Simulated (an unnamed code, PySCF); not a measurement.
System: SF$_{2}$, net charge 0, triplet state. 
Coordinates optimised at B3LYP-D3(BJ)/def2-TZVP (unnamed code):
```xyz
3

F     -1.1164    -0.5842     0.0251
S      0.0037     0.6643    -0.0269
F      1.1098    -0.5967     0.0227
```
Charge 0, spin multiplicity 3.

Total electronic energies in hartree. Cores are frozen in MP2, double hybrids, RPA and coupled cluster. Open shells: UHF or UKS. Spin-orbit coupling is left out. Non-relativistic. FCI takes restricted orbitals. Basis-set limits of correlation are two-point, X^-3; Hartree-Fock from the larger set.

```
level                                        program  energy (Eh)
------------------------------------  --------------  -----------
HF/cc-pVTZ                                   unnamed   -596.36604
RI-HF/aug-cc-pV(Q+d)Z                        unnamed   -596.39706
SVWN5/def2-TZVPD                             unnamed   -595.25184
TPSS/def2-TZVPD                                PySCF   -597.90636
B3LYP-D4/def2-TZVPD                  unnamed + dftd4   -597.88138
PBE0/def2-TZVP                               unnamed   -597.52960
PBE0/def2-QZVPP                              unnamed   -597.55481
BHLYP-D4/def2-TZVPD                  unnamed + dftd4   -597.77720
r2SCAN0-D4/def2-TZVPD                unnamed + dftd4   -597.71800
PW6B95-D4/def2-TZVPD                   PySCF + dftd4   -598.38623
HSE06-D3(BJ)/def2-TZVPD              unnamed + dftd3   -597.51909
CAM-B3LYP-D4/def2-TZVPD              unnamed + dftd4   -597.83106
B2PLYP-D3(BJ)/def2-TZVPD             unnamed + dftd3   -597.63206
RPA@PBE/cc-pV(T+d)Z                          unnamed   -597.35562
MP2/cc-pV(Q+d)Z                              unnamed   -597.12430
RI-MP2/aug-cc-pV(T+d)Z                       unnamed   -597.06495
RI-MP2/aug-cc-pV(Q+d)Z                       unnamed   -597.13517
SCS-MP2/cc-pVTZ                              unnamed   -597.01042
CCSD/STO-3G                                  unnamed   -589.11716
CCSD/cc-pV(T+d)Z                             unnamed   -597.04843
CCSD(T)/STO-3G                               unnamed   -589.12323
FCI/STO-3G                                   unnamed   -589.12986
CCSD(T)/CBS(cc-pV(T+d)Z,cc-pV(Q+d)Z)         unnamed    -597.2065
```

Totals of different functionals don't rank their quality; only differences between species are comparable.
